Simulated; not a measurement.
Bk57+, 40 electrons, occupied as [Kr] 4d4.

Calculated with a radial shooting solver on a logarithmic mesh with Libxc functionals: Dirac Kohn-Sham, PBE, spin-unpolarised, spherical densities, finite nucleus; open shells fill j = l - 1/2 first; Fermi nuclear charge, rms radius 5.82 fm (estimated from 0.836 A^(1/3) + 0.57 fm).

Energy parts (eV):
total: -807567.67
kinetic: 1035648.19
electron-nucleus: -1983953.00
Hartree: 151562.66
exchange-correlation: -10825.51

Orbitals (lengths in bohr, moments of r in powers of bohr; r(90%) holds 90 % of the orbital's charge):
orbital	occ.	eigenvalue (eV)	r(90%)	<r>	<1/r>	small-component weight
1s1/2	2	-134865.1	0.0235	0.01261	135.0	1.44e-01
2s1/2	2	-28264.09	0.0826	0.05200	34.60	3.44e-02
2p1/2	2	-27448.28	0.0712	0.04175	34.62	3.46e-02
2p3/2	4	-22447.80	0.0856	0.05266	24.25	2.86e-02
3s1/2	2	-9505.519	0.198	0.1344	12.67	1.22e-02
3p1/2	2	-9136.790	0.190	0.1256	12.58	1.21e-02
3p3/2	4	-7936.888	0.216	0.1443	9.841	1.04e-02
3d3/2	4	-7367.947	0.192	0.1238	9.716	1.02e-02
3d5/2	6	-7130.062	0.199	0.1292	9.196	9.84e-03
4s1/2	2	-4409.654	0.386	0.2717	5.946	5.34e-03
4p1/2	2	-4243.061	0.383	0.2665	5.866	5.26e-03
4p3/2	4	-3846.457	0.420	0.2942	4.918	4.70e-03
4d3/2	4	-3593.711	0.410	0.2809	4.794	4.52e-03
4d5/2	0	-3514.614	0.419	0.2883	4.611	4.38e-03

The highest occupied level is 4d3/2 at -3593.7 eV. For comparison, the ionisation energy in NIST's Atomic Spectra Database is 3630 eV (theoretical). In exact Kohn-Sham theory the highest level is minus the ionisation energy, but local and semilocal functionals leave it too shallow, through self-interaction and a potential that decays too fast; potentials with the right tail come closer.

Beside tabulated values, note that spin-unpolarised runs miss the spin-polarisation part of the exchange energy of open shells.

Cost: the calculation behind this took 0.1 s of wall time on one thread (processor not recorded).
